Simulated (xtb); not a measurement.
Intended: CH4AlO (SMILES [CH3][Al][OH]), doublet, at a GFN2-xTB geometry (such geometries of metal compounds can be far from the true shape) (the spin is typed, not shown lowest), atoms displaced at random by about 0.06 Å a coordinate, xtb with GFN2-xTB.

Here is a job for xtb.
```
$ xtb mol.xyz --gfn 2 --chrg 0 --uhf 1 --opt --iterations 3 --json

# file mol.xyz
7

Al     0.45957322    -0.04874924     0.03416795
C     -0.37621099     1.44533675    -1.00356983
H     -1.22223818     1.91456551    -0.56741433
H     -0.91469703     0.86339852    -1.97628001
H      0.40697934     2.02853165    -1.40327545
O     -0.20236599    -1.22135157     0.90773773
H     -0.75520859    -2.05556343     1.39773511
```

What the program printed (banner, timings and long lists left out):

```
          :  Broyden damping             0.4000000          :
          :  net charge                          0          :
          :  unpaired electrons                  1          :
          ...................................................

 iter      E             dE          RMSdq      gap      omega  full diag
   1     -9.3494567 -0.934946E+01  0.990E+00    2.15       0.0  T
   2     -9.3582094 -0.875267E-02  0.457E+00    2.68       1.0  T
   3     -9.3547811  0.342823E-02  0.298E+00    2.87       1.0  T

   *** convergence criteria cannot be satisfied within 3 iterations ***

         #    Occupation            Energy/Eh            Energy/eV
      -------------------------------------------------------------
         1        2.0000           -0.6570353             -17.8788
       ...           ...                  ...                  ...
         3        2.0000           -0.5444168             -14.8143
         4        2.0000           -0.4612879             -12.5523
         5        2.0000           -0.4608009             -12.5390
         6        2.0000           -0.4542042             -12.3595
         7        2.0000           -0.4330671             -11.7844
ERROR STOP

Error termination. Backtrace:
         8        2.0000           -0.3937577             -10.7147
         9        1.0000           -0.2787494              -7.5852 (HOMO)
        10                         -0.1732703              -4.7149 (LUMO)
        11                         -0.1399023              -3.8069
        12                         -0.0985731              -2.6823
        13                         -0.0615399              -1.6746
        14                         -0.0251329              -0.6839
       ...                                ...                  ...
        21                          0.9051843              24.6313
      -------------------------------------------------------------
                  HL-Gap            0.1054791 Eh            2.8702 eV
             Fermi-level           -0.2811317 Eh           -7.6500 eV

########################################################################
[ERROR] Program stopped due to fatal error
-3- Single point calculation terminated
-2- xtb_calculator_singlepoint: Electronic structure method terminated
-1- scf: Self consistent charge iterator did not converge
########################################################################

abnormal termination of xtb
```

What went wrong, and how is it mended?

--iterations 3 is too few SCF cycles. The run doesn't converge: `-1- scf: Self consistent charge iterator did not converge`. Mend: leave the default.
```diff
-$ xtb mol.xyz --gfn 2 --chrg 0 --uhf 1 --opt --iterations 3 --json
+$ xtb mol.xyz --gfn 2 --chrg 0 --uhf 1 --opt --json
```
The mended run converges to -9.31147 Eh.
